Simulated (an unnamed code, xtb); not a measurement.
One start, two levels: Ge4, start arrangement: rhombus.

```xyz
4

Ge    -1.1703     0.2123     0.3228
Ge    -0.1132     1.5776    -1.4481
Ge     1.1703    -0.2123    -0.3228
Ge     0.1132    -1.5776     1.4481
```
Charge 0, spin multiplicity 1.

With GFN2-xTB in xtb 6.7.1 the first stationary point (minimum) lies 1.98 kcal/mol below the start; the network of the start is kept, and the end is planar, 5 bonds (2 Ge with 2 neighbours, 2 Ge with 3 neighbours); point group D2h.

Problem. What does PBE-D3(BJ)/def2-TZVP, restricted in the unnamed code give from the same start?

Solution. The same connectivity: the first stationary point (minimum) lies 1.80 kcal/mol below the start; the network of the start is kept, and the end is planar, 5 bonds (2 Ge with 2 neighbours, 2 Ge with 3 neighbours); point group D2h.
Distances (Å): Ge1–Ge2 2.472, Ge1–Ge3 2.602, Ge1–Ge4 2.472, Ge2–Ge3 2.472, Ge3–Ge4 2.472; angles (°): Ge2–Ge1–Ge3 58.2, Ge2–Ge1–Ge4 116.5, Ge3–Ge1–Ge4 58.2, Ge1–Ge2–Ge3 63.5, Ge1–Ge3–Ge2 58.2, Ge1–Ge3–Ge4 58.2, Ge2–Ge3–Ge4 116.5, Ge1–Ge4–Ge3 63.5. The multiplicity was held at 1; other spin states were not compared, and one may lie lower. Bonds are judged by distance (1.2 times the sum of covalent radii, 1.32 for bridging hydrogen, 1.5 where pieces are held stiffly; atoms across a flat four-ring of two O, N, S or halogen bridges, and doubly bridged s-block atoms, are not joined).
